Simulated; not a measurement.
C10H18CoO6⁻, that is trans-Co(H2O)2(acac)2 with one electron more. Total charge -1; triplet. Geometry r2SCAN-D4/def2-SVP; atoms count from 1.

```xyz
35

Co    0.000    0.000    0.000
O    -0.119   -1.962    1.453
H    -0.999   -1.771    1.075
H     0.031   -1.158    1.987
O     0.117    1.962   -1.456
H    -0.032    1.157   -1.989
H     0.997    1.772   -1.076
O    -0.030    0.832    1.843
C    -1.079    1.204    2.481
C    -0.822    2.045    3.713
C    -2.410    0.901    2.115
C    -2.795    0.184    0.960
C    -4.267   -0.001    0.659
O    -1.991   -0.335    0.106
H    -1.743    2.328    4.245
H    -0.157    1.500    4.407
H    -0.278    2.962    3.424
H    -3.208    1.293    2.753
H    -4.925    0.435    1.426
H    -4.497   -1.076    0.556
H    -4.502    0.458   -0.318
O     0.031   -0.833   -1.843
C     1.079   -1.205   -2.479
C     0.822   -2.051   -3.709
C     2.410   -0.901   -2.115
C     2.794   -0.182   -0.961
C     4.267    0.006   -0.661
O     1.991    0.337   -0.107
H     1.744   -2.333   -4.242
H     0.281   -2.969   -3.417
H     0.156   -1.509   -4.404
H     3.209   -1.294   -2.752
H     4.925   -0.434   -1.426
H     4.502   -0.445    0.319
H     4.496    1.083   -0.566
```

Single mean-field runs in def2-TZVP are fitted with def2-universal-jkfit. The relaxed charge -1 triplet is spin-contaminated (final ⟨S²⟩ up to 2.52, 2.00 for a pure state). The highest occupied level of the relaxed charge -1 triplet lies above zero (up to 0.53 eV). Its loss leaves the charge 0 quartet, which lies 0.31 eV higher (each at its own geometry, at PBE0-D4/def2-TZVP), but this difference is unsure: the triplet itself is doubtful (at the level of its geometry, ⟨S²⟩ 2.45, where a pure state has 2.00). No other spin state of charge -1 was run. The geometry of the triplet was relaxed on an unsound state (⟨S²⟩ 2.45, where a pure state has 2.00). The name describes the quartet; other states may take another shape.

Problem. Estimate the Mulliken populations of the heavy atoms from the PBE0/def2-TZVP orbitals of the program.

Solution. 
| atom | charge (e) | spin (α − β) | d electrons |
| --- | --- | --- | --- |
| Co1 | 0.46 | 2.42 | 7.72 |
| O2 | -0.59 | 0.01 | – |
| O5 | -0.59 | 0.01 | – |
| O8 | -0.49 | 0.01 | – |
| C9 | 0.34 | -0.16 | – |
| C10 | -0.38 | 0.02 | – |
| C11 | -0.43 | 0.07 | – |
| C12 | 0.34 | -0.16 | – |
| C13 | -0.38 | 0.02 | – |
| O14 | -0.49 | 0.01 | – |
| O22 | -0.49 | 0.01 | – |
| C23 | 0.34 | -0.16 | – |
| C24 | -0.38 | 0.02 | – |
| C25 | -0.43 | 0.07 | – |
| C26 | 0.34 | -0.16 | – |
| C27 | -0.38 | 0.02 | – |
| O28 | -0.49 | 0.01 | – |
Mulliken values and Mayer orders depend strongly on the basis.

Problem. Where does the spin sit?

Solution. Summed by element: Co 2.42, O 0.08, H -0.08, C -0.42, of 2 unpaired in all. Largest on single atoms: Co1 2.42, C12 -0.16, C9 -0.16.

Problem. And the Mayer bond orders between bonded heavy atoms (over 0.3)?

Solution. Co1–O8 0.40 (2.02 Å); Co1–O14 0.40 (2.02 Å); Co1–O22 0.40 (2.02 Å); Co1–O28 0.40 (2.02 Å); O8–C9 1.41 (1.28 Å); C9–C10 0.99 (1.51 Å); C9–C11 1.36 (1.41 Å); C11–C12 1.36 (1.41 Å); C12–C13 0.99 (1.51 Å); C12–O14 1.41 (1.28 Å); O22–C23 1.41 (1.28 Å); C23–C24 0.99 (1.51 Å); C23–C25 1.36 (1.41 Å); C25–C26 1.36 (1.41 Å); C26–C27 0.99 (1.51 Å); C26–O28 1.41 (1.28 Å).
